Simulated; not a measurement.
`O[CH](O)[GaH2]` → `O[CH2][GaH][OH]`  (isomerisation)

Program: an electronic-structure code. Geometries: PBE0-D4/def2-TZVP. ΔE: electronic, gas phase. CCSD(T)/CBS adds triple-zeta CCSD(T) − MP2 to the extrapolated MP2 energy (def2 sets, frozen cores). Functionals use def2-TZVPP. For Ga outer-core shells are correlated without core-valence functions, which leaves a few kJ/mol of doubt a bond. Scalar relativity is left out up to krypton. One conformer a species, not always the lowest.

```tsv
level	ΔE (kJ/mol)
r2SCAN0-D4	-120.3
CAM-B3LYP	-118.3
```

Question: What does CCSD(T)/CBS give? (An estimate is asked.)

Answer: the program gave: -127.1 kJ/mol. The listed levels differ from it by 6.8, 8.8 kJ/mol.

Largest T1 diagnostic among the species: 0.014.

In def2-TZVPP, CCSD(T) changes the Hartree–Fock value by −9.0 kJ/mol (the triples alone add −0.9 kJ/mol) and MP2 changes it by −17.0 kJ/mol. Leaving LDA and LC-ωPBE aside and taking each functional with its dispersion term where it has one, the values, not all of them listed here, spread over 11.5 kJ/mol, from B2PLYP to revPBE-D4. LDA lies +7.4 kJ/mol from PBE without D4. At CCSD(T), def2-SVP lies +17.4 kJ/mol from the extrapolated value and def2-TZVPP +2.7 kJ/mol.

CCSD(T)/CBS has its own doubt, a few kJ/mol and more with outer-core shells, so smaller differences from it don't rank the levels.

Wall-clock times of runs on species here (9 atoms): revPBE-D4/def2-TZVPP single point (2 runs), 1.5 s each; PBE0-D4/def2-TZVPP single point (2 runs), 2 to 2.1 s each; CCSD(T)/def2-SVP single point (2 runs), 4.1 to 4.3 s each; PBE0-D4/def2-TZVP vibrational analysis (2 runs), 85 s to 1.7 min each. They ran on 4 threads of Arm Neoverse V2. The hosts were shared with other jobs. The program was a development build.
